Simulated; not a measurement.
Task: The actinium ion Ac31+, configuration [Kr] 4d10 4f12. Method: Dirac Kohn-Sham, LDA (Slater exchange, Perdew-Wang correlation), spin-unpolarised, spherical densities, finite nucleus; open shells fill j = l - 1/2 first; Fermi nuclear charge, rms radius 5.6697 fm; computed with a radial shooting solver on a logarithmic mesh with Libxc functionals. Some entries of the table are withheld. Estimate them.

orbital,occ.,eigenvalue (eV),<r^2> (bohr^2),r(max) (bohr)
1s1/2,2,-107649.7,0.0002878,0.008624
2s1/2,2,-20632.50,0.004259,0.05107
2p1/2,2,-19933.57,0.002950,0.03671
2p3/2,4,-16684.36,0.004117,0.04526
3s1/2,2,-5838.438,0.02745,0.1438
3p1/2,2,-5517.091,0.02470,0.1332
3p3/2,4,-4772.189,0.03082,0.1503
3d3/2,4,-4250.167,(1),0.1157
3d5/2,6,-4095.935,(2),0.1203
4s1/2,2,-2108.469,(3),0.3185
4p1/2,2,-1963.945,0.1242,0.3142
4p3/2,4,-1764.259,0.1498,0.3465
4d3/2,4,(4),0.1473,0.3334
4d5/2,6,(5),0.1550,0.3426
4f5/2,6,-1186.660,(6),0.2892
4f7/2,6,-1176.403,(7),0.2930
5s1/2,0,-1036.914,(8),0.6270
5p1/2,0,-974.3398,0.4616,0.6374
5p3/2,0,-907.8510,0.5301,0.6882
5d3/2,0,-807.7454,0.5716,0.7101
5d5/2,0,-794.7825,0.5915,0.7240
5f5/2,0,-672.9279,0.6514,0.7509
5f7/2,0,-669.4448,0.6597,0.7565

Result: 
(1) 3d3/2 <r^2> (bohr^2): 0.02319
(2) 3d5/2 <r^2> (bohr^2): 0.02483
(3) 4s1/2 <r^2> (bohr^2): 0.1249
(4) 4d3/2 eigenvalue (eV): -1530.054
(5) 4d5/2 eigenvalue (eV): -1491.837
(6) 4f5/2 <r^2> (bohr^2): 0.1416
(7) 4f7/2 <r^2> (bohr^2): 0.1449
(8) 5s1/2 <r^2> (bohr^2): 0.4435

The calculation behind this took 0.17 s of wall time on one thread (processor not recorded).
